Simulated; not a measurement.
Values are calculated unless marked as measured or tabulated.
Removal energies from the einsteinium ion Es8+, [Hg] 5f(5/2: 6, 7/2: 0) 6p(1/2: 2, 3/2: 3), by Delta-SCF beside the eigenvalue of the level emptied. Code: a radial shooting solver on a logarithmic mesh with Libxc functionals. Model: Dirac Kohn-Sham, PBE, spin-unpolarised, spherical densities, finite nucleus; Fermi nuclear charge, rms radius of each element as measured or else 0.836 A^(1/3) + 0.57 fm. Sub-shells are occupied by j as written (lower j first in brackets).

| removed from | final configuration | Delta-SCF (eV) | -eigenvalue (eV) |
|---|---|---|---|
| 6p3/2 | [Hg] 5f(5/2: 6, 7/2: 0) 6p(1/2: 2, 3/2: 2) | 132.06 | 124.37 |
| 5f5/2 | [Hg] 5f(5/2: 5, 7/2: 0) 6p(1/2: 2, 3/2: 3) | 134.35 | 123.72 |
| 6p1/2 | [Hg] 5f(5/2: 6, 7/2: 0) 6p(1/2: 1, 3/2: 3) | 152.84 | 144.32 |
| 6s1/2 | [Xe] 4f14 5d10 5f(5/2: 6, 7/2: 0) 6s1 6p(1/2: 2, 3/2: 3) | 179.04 | 170.03 |

Cost: 5 timed runs behind this took 0.17 to 0.19 s of wall time each (median 0.19 s), on one thread (processor not recorded).
